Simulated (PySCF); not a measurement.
# [La(CN)4]−: one run

[La(CN)4]− (singlet). PySCF 2.14.0, RKS TPSSh, La lcecp-1-SVP with ECP46, C def2-SVP, N def2-SVP; non-relativistic Hamiltonian with scalar-relativistic core potentials where named; density fitting; no spin-orbit coupling. Purpose: level TPSSh.

```python
mol = gto.M(atom='''
La     0.00000    -0.00000     0.00000
C      1.47357     1.47357     1.47357
N      2.14773     2.14773     2.14773
C     -1.47357    -1.47357     1.47357
N     -2.14773    -2.14773     2.14773
C      1.47357    -1.47357    -1.47357
N      2.14773    -2.14773    -2.14773
C     -1.47357     1.47357    -1.47357
N     -2.14773     2.14773    -2.14773''',
    basis={'La': 'lcecp-1-SVP', 'C': 'def2-SVP', 'N': 'def2-SVP'},
    ecp={'La': 'lcecp-1-SVP'},
    charge=-1, spin=0)
mf = dft.RKS(mol, xc='TPSSH')
mf.grids.atom_grid = (75, 302)  # f atoms: unpruned, at least (60, 302)
mf = mf.density_fit()  # fitting sets: La AutoAux, C def2-universal-JKFIT, N def2-universal-JKFIT
mf.conv_tol = 1e-08; mf.max_cycle = 55
mf.kernel(dm0)  # dm0: converged density of the relaxed state
mf.nuc_grad_method().kernel()
```

Run from Python with OMP_NUM_THREADS=4; the lines above give its settings. Where DIIS fails, smearing, a level shift and second-order steps follow.
It took 25 s on 4 threads of Intel(R) Xeon(R) Processor @ 2.50GHz (Skylake/Cascade Lake), with other jobs on the host, from an already converged density.

(1) Where do the frontier levels lie, over both spins?

(2) What does the SCF print?

(3) What are the Mulliken charges and spins?

(4) What forces act on the atoms (eV/Å)?

The geometry was relaxed with PBE0 (La lcecp-1-SVP with ECP46, C def2-SVP, N def2-SVP).

Answers

(1) HOMO -5.01 eV, LUMO 0.66 eV. The large-core potential holds the 4f shell empty.

(2) 
```
init E= -402.868646762097
cycle= 1 E= -402.869478895649  delta_E= -0.000832  |g|= 0.0171  |ddm|= 0.115
cycle= 2 E= -402.86951326373  delta_E= -3.44e-05  |g|= 0.0131  |ddm|= 0.0416
cycle= 3 E= -402.869534192425  delta_E= -2.09e-05  |g|= 0.0102  |ddm|= 0.0177
cycle= 4 E= -402.869558921326  delta_E= -2.47e-05  |g|= 0.0023  |ddm|= 0.00856
cycle= 5 E= -402.869560192126  delta_E= -1.27e-06  |g|= 0.00024  |ddm|= 0.00226
cycle= 6 E= -402.869560213203  delta_E= -2.11e-08  |g|= 1.95e-05  |ddm|= 0.000467
cycle= 7 E= -402.869560213304  delta_E= -1.01e-10  |g|= 6.38e-07  |ddm|= 3.2e-05
Extra cycle  E= -402.869560213302  delta_E= 2.27e-12  |g|= 1.49e-06  |ddm|= 1.99e-06
converged SCF energy = -402.869560213302
```

(3) 
```
atom  charge (e)  spin (e)
 La1       1.369     0.000
  C2      -0.389     0.000
  N3      -0.203     0.000
  C4      -0.389     0.000
  N5      -0.203     0.000
  C6      -0.389     0.000
  N7      -0.203     0.000
  C8      -0.389     0.000
  N9      -0.203     0.000
```

(4) 
```
La   0.00  0.00  0.00
C   -0.32 -0.32 -0.32
N    0.38  0.38  0.38
C    0.32  0.32 -0.32
N   -0.38 -0.38  0.38
C   -0.32  0.32  0.32
N    0.38 -0.38 -0.38
C    0.32 -0.32  0.32
N   -0.38  0.38 -0.38
```
Forces carry noise of the integration grid, about 0.01 to 0.03 eV/Å.
